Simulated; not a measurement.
`[SiH3]O[SiH2]BS` + `CO[SiH2][SeH]` → `CO[SiH2]O[SiH3]` + `SB[SiH2][SeH]`  (redistribution)

Program: an electronic-structure code. Geometries: PBE0-D4/def2-TZVP. ΔE: electronic, gas phase. CCSD(T)/CBS adds triple-zeta CCSD(T) − MP2 to the extrapolated MP2 energy (def2 sets, frozen cores). For Se outer-core shells are correlated without core-valence functions, which leaves a few kJ/mol of doubt a bond. Scalar relativity is left out up to krypton. One conformer a species, not always the lowest.

| species | CCSD(T)/CBS(def2) energy (Eh) |
| --- | --- |
| `[SiH3]O[SiH2]BS` | -1080.20691 |
| `CO[SiH2][SeH]` | -2806.67109 |
| `CO[SiH2]O[SiH3]` | -771.48835 |
| `SB[SiH2][SeH]` | -3115.39774 |

Work out ΔE.

ΔE = (-771.48835) + (-3115.39774) − (-1080.20691) − (-2806.67109) = -0.00809 Eh = -21.2 kJ/mol.

What do rigid-rotor, harmonic-oscillator terms from PBE0-D4/def2-TZVP frequencies (298.15 K, 1 bar) make of the CCSD(T)/CBS value? (Estimate.)

The program gave: ΔZPE = +0.6 kJ/mol, ΔH = -20.7 kJ/mol, ΔS = 0 J/(mol·K), ΔG = -20.7 kJ/mol. Modes under 50 cm⁻¹ make the entropy rough.

Largest T1 diagnostic among the species: 0.014.

Leaving LDA and LC-ωPBE aside and taking each functional with its dispersion term where it has one, the values, not all of them listed here, spread over 4.0 kJ/mol, from BHLYP-D4 to B97M-V.

Wall-clock times of runs on species here (9 to 13 atoms): PBE0-D4/def2-TZVP relaxation (4 runs), 22 s to 2.4 min each; PBE0-D4/def2-TZVP vibrational analysis (4 runs), 1.9 to 3.4 min each. They ran on 4 threads of Arm Neoverse V1 or Intel Xeon Platinum 8375C. The hosts were shared, and the program was a development build.
